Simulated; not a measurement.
The numbers below are computed, except where a source is named.
Pa XVIII, 74 electrons, occupied as [Xe] 4f14 5d6. Level of theory: Dirac Kohn-Sham, BLYP, spin-unpolarised, spherical densities, finite nucleus; open shells fill j = l - 1/2 first; Fermi nuclear charge, rms radius 5.6995 fm (a radial shooting solver on a logarithmic mesh with Libxc functionals).

Normalised radial functions P(r) = r R(r) (large component), r in bohr:

```
   r/bohr * 4f5/2 (the largest magnitude, 1.74, reaches the edge; | marks zero)
 0.001237 *
 0.001611 *
 0.002114 *
 0.002775 *
 0.003613 *
 0.004743 *
 0.006225 *
 0.008106 *
  0.01064 *
  0.01385 *
  0.01819 *
  0.02387 *
  0.03108 |*
   0.0408 |*
  0.05355 |  *
  0.06973 |      *
  0.09153 |            *
   0.1192 |                      *
   0.1564 |                                  *
   0.2053 |                                               *
   0.2674 |                                                      *
   0.3509 |                                                   *
    0.457 |                                        *
   0.5998 |                       *
   0.7873 |          *
    1.025 |  *
    1.346 |*
    1.766 *
      2.3 *
```

4f5/2: eigenvalue -673.97 eV, 0 radial nodes, <r> = 0.356 bohr, 90 % of the charge inside 0.552 bohr.

Run time: the calculation behind this took 0.17 s (wall time) on one thread (processor not recorded).
